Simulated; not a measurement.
Basis sets compared for cis-V(H2O)2(ox)2 (C4H4O10V). Total charge 0; doublet. Geometry PBE-D4/def2-SVP. The program on 2 threads of AMD EPYC 7R13 on a shared host and a share (18 GiB) of an NVIDIA H100 80GB HBM3; times are rough, and most runs start from earlier orbitals.

```xyz
19

C    -1.735   -1.998    0.813
C    -2.293   -0.672    1.461
C     1.979    0.283   -1.962
C     0.591    0.605   -2.639
O     1.216   -0.344    1.799
O     0.246    2.125    0.523
O    -0.587   -1.706    0.169
O    -2.255   -3.078    0.908
O    -3.283   -0.623    2.143
O    -1.498    0.357    1.122
O     1.784   -0.012   -0.666
O     3.031    0.301   -2.546
O     0.439    0.869   -3.802
O    -0.367    0.554   -1.690
V     0.020    0.030    0.034
H     2.113   -0.273    1.400
H     1.123   -1.291    2.033
H    -0.498    2.227    1.159
H    -0.025    2.648   -0.261
```

Single mean-field runs in def2-TZVP are fitted with def2-universal-jkfit.

Binding counts from free atoms (C triplet, O triplet, V quartet, H doublet) in the same basis, without a counterpoise term.

```csv
level,functions,energy (Eh),HOMO (eV),LUMO (eV),binding per atom (eV),wall time
PBE-D4/def2-SVP,247,-1849.3983,-5.66,-5.03,–,2.5 s
PBE0-D4/def2-SVP,247,-1849.3319,-8.27,-4.70,4.99,3.3 s
```

(1) Estimate the rows for PBE-D4/def2-TZVP (with forces), PBE0-D4/def2-TZVP.

Answers

(1) 
| level | functions | energy (Eh) | HOMO (eV) | LUMO (eV) | binding per atom (eV) | wall time |
| --- | --- | --- | --- | --- | --- | --- |
| PBE-D4/def2-TZVP (with forces) | 503 | -1850.5789 | -5.85 | -5.21 | – | 3.5 s |
| PBE0-D4/def2-TZVP | 503 | -1850.5122 | -8.39 | -4.68 | – | 3.6 s |
